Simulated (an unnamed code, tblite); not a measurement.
Removing an electron: Ga(AsMe3)H3 (C3H12AsGa). Charge 0, multiplicity 1. Geometry: r2SCAN-D4/def2-SVP. The unnamed code, gas phase; energy differences of separate SCF runs; the oxidised species was run as a doublet alone.

```xyz
17

Ga   -1.931   -0.275    1.699
As   -0.041   -0.007    0.031
C     0.211   -1.458   -1.241
C    -0.136    1.541   -1.144
C     1.745    0.176    0.784
H     1.054   -1.248   -1.917
H    -0.711   -1.584   -1.827
H     0.402   -2.389   -0.689
H    -1.065    1.489   -1.730
H    -0.161    2.454   -0.532
H     0.728    1.574   -1.824
H     1.767    1.056    1.441
H     1.972   -0.715    1.387
H     2.498    0.287   -0.011
H    -1.435   -1.589    2.417
H    -3.130   -0.403    0.683
H    -1.767    1.089    2.473
```

The xTB rows come from tblite. HOMO above LUMO, or a gap near zero within one spin, warns that the state may not be the lowest or that an electron is smeared out.

**Question.** Estimate orbital energies and vertical ionisation energies at: GFN1-xTB; GFN2-xTB; revPBE-D4/def2-TZVP; PBE0-D4/def2-TZVP.

**Answer.** 
```csv
level,−HOMO (eV),vertical IE (eV),−LUMO (eV),HOMO–LUMO gap (eV),remarks
GFN1-xTB,11.84,14.18,5.62,6.22,–
GFN2-xTB,10.92,13.28,4.15,6.77,–
revPBE-D4/def2-TZVP,6.23,9.08,0.17,6.06,gap within one spin near zero (+1 doublet)
PBE0-D4/def2-TZVP,7.48,9.35,-0.47,7.95,–
```

Relaxing the oxidised species (r2SCAN-D4/def2-SVP) changes its energy by -1.05 eV at PBE0-D4/def2-TZVP, so the adiabatic ionisation energy to this nearest minimum is 8.30 eV.  Run but left out: PBE-D4/def2-TZVP (charge +1 doublet: an occupied level 0.01 eV above an empty one).  Raw xTB energy differences between charge states are shifted by several eV; the methods need an empirical correction for them.

Wall-clock times with 17 atoms in the input: revPBE-D4/def2-TZVP single point in the unnamed code (2 runs), 4.5 to 12 s each on 2 threads; PBE0-D4/def2-TZVP single point in the unnamed code (3 runs), 9 to 37 s each on 2 threads. They ran on AMD EPYC 7R13. Each time covers all that its run computed. The hosts were shared, so the times are rough. The unnamed code was a development build.
